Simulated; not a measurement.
Several settings on one geometry of Co(NCS)2(py)2 (C₁₂H₁₀CoN₄S₂) (that of the charge 0 quartet, PBE-D4/def2-SVP). The program on 2 threads of AMD EPYC 7R13 on a shared host and a share (18 GiB) of an NVIDIA H100 80GB HBM3; times are rough.

```xyz
29

Co    1.088    0.007    0.775
N     0.681    0.062    2.610
C     0.506    0.113    3.802
S     0.237    0.182    5.385
N     2.688   -0.034   -0.211
C     3.749   -0.056   -0.784
S     5.145   -0.087   -1.580
N     0.124    1.624    0.034
C    -0.857    2.226    0.746
C    -1.527    3.361    0.280
C    -1.172    3.896   -0.968
C    -0.149    3.274   -1.700
C     0.475    2.142   -1.166
H    -1.083    1.775    1.725
H    -2.315    3.818    0.896
H    -1.679    4.789   -1.361
H     0.173    3.661   -2.678
H     1.295    1.625   -1.690
N     0.092   -1.627    0.122
C     0.451   -2.236   -1.033
C    -0.197   -3.382   -1.503
C    -1.253   -3.923   -0.754
C    -1.617   -3.294    0.447
C    -0.921   -2.151    0.851
H     1.297   -1.780   -1.571
H     0.133   -3.844   -2.445
H    -1.780   -4.825   -1.097
H    -2.431   -3.685    1.075
H    -1.152   -1.628    1.793
```

Totals from different functionals, basis sets or treatments of relativity can't be compared as stabilities.

DK, ANO-RCC and x2c sets are all-electron and run with scalar relativity unless a key says otherwise. Correlated methods freeze 31 core orbitals; core or outer-core shells of Co are correlated, in sets that lack core-valence functions.

Question: Give the basis size and estimate the energy, ⟨S²⟩, dipole and time of these runs.

```json
{"run": "1", "method": "UKS PBE0/cc-pVTZ", "charge": "0", "state": "quartet", "further keys": "fitting: {mean_field: def2-universal-jkfit}; final_grid: {core_spheres: 20, valence_spheres: 16, degree: 47}; scf: {omitted_lower_state_checks: [starts]}; forces asked"}
{"run": "2", "method": "UKS B97M-V/cc-pVTZ-DK", "charge": "0", "state": "quartet", "further keys": "fitting: {mean_field: def2-universal-jkfit}; nuclear_model: gaussian; scf: {omitted_lower_state_checks: [starts]}"}
{"run": "3", "method": "UKS B2PLYP/def2-mTZVPP", "charge": "0", "state": "quartet", "further keys": "fitting: {mean_field: def2-universal-jkfit}; forces asked"}
```

Answer: 
| run | functions | energy (Eh) | ⟨S²⟩ | dipole (D) | wall time |
| --- | --- | --- | --- | --- | --- |
| 1 | 756 | -2860.5624 | 3.76 | 11.95 | 24 s |
| 2 | 756 | -2874.2770 | 3.76 | – | 24 s |
| 3 | 461 | -2860.6305 | 3.76 | 12.18 | 47 s |
